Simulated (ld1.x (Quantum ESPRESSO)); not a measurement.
**Pseudopotential generation for chlorine: PAW, PBE, scalar-relativistic.**

Cl, PAW, made with ld1.x (Quantum ESPRESSO) 7.5 (PBE, scalar-relativistic). Core [Ne], reference 3s1.5 3p5.5. Waves: 3s (bound): rcut 1.20, rcutus 1.30 bohr; 3s channel at -1.2 Ry: rcut 1.20, rcutus 1.30 bohr; 3p (bound): rcut 1.00, rcutus 1.20 bohr; 3p channel at -0.35 Ry: rcut 1.00, rcutus 1.20 bohr. Local part: all-electron potential smoothed inside 1.05 bohr (lloc = -1). Core correction: Bessel-smoothed model core inside 0.95 bohr. Augmentation charge: BESSEL, radius 0.75 bohr.

All-electron outer shells of the reference configuration (PBE, scalar-relativistic, ld1.x):

```csv
shell,level (eV),outermost node (bohr),outermost maximum (bohr)
2s,-253.39,0.12,0.36
2p,-192.31,–,0.30
3s,-21.02,0.55,1.27
3p,-8.87,0.53,1.43
```

Task: Is a potential produced?

Result: No. ld1.x (Quantum ESPRESSO) 7.5 stopped with "new_paw_hamiltonian: negative rho": the spherical valence density built from the smooth waves and the augmentation charge turned negative at some radius.

Cost: the run behind this lasted 0.13 s of wall time on one thread (processor not recorded).
